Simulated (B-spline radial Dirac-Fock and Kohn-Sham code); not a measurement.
# Binding energies of At⁶²⁺

System: the At⁶²⁺ ion, configuration [Ar] 3d5; nuclear rms radius 5.5391 fm (A = 210).

Model: Dirac-Fock ΔSCF + Breit + QED. Program: a radial finite-basis atomic code. No correlation. Energies are counted from the vacuum level.

All terms are in eV, carry their sign (relaxation lowers the binding energy) and add up to the binding energy; ⟨r⟩ is the mean radius of the orbital in the initial state.

```tsv
subshell	−ε (Koopmans)	relaxation	Breit	self-energy	vacuum polarisation	binding energy	⟨r⟩ (bohr)
1s	100809.1	-46.65	-365.73	-249.89	55.93	100202.8	0.015
2s	21928.3	-14.05	-44.50	-39.38	8.37	21838.7	0.063
2p1/2	21253.3	-17.85	-71.85	-2.29	0.73	21162.0	0.052
2p3/2	18621.0	-14.49	-40.39	-3.63	-0.24	18562.3	0.061
3s	8244.0	-2.01	-10.26	-10.12	2.11	8223.7	0.159
3p1/2	7957.4	-2.53	-16.62	-0.96	0.22	7937.5	0.149
3p3/2	7297.9	-1.94	-9.18	-1.16	-0.06	7285.5	0.163
3d	6829.3	-2.71	-5.84	0.26	-0.07	6820.9	0.145
```

For the deepest level, K (1s), the Breit terms make up -0.365 % of the binding energy, QED -0.194 % and orbital relaxation -0.047 %.

Going to the tabulated ground configuration of the next ion removes an electron from M4,5 (3d), computed at 6820.9 eV. NIST lists 6759 ± 15 eV as the ionisation energy of this species (theoretical), -61.91 eV from the computed value. Where a p, d or f shell is open in either ion the computed value averages over both j values and all terms, while the table refers to the lowest levels; that difference holds spin-orbit splitting (largest in heavy or highly charged ions), term energies where several electrons share open shells, and correlation, and it can reach 10 % or more.
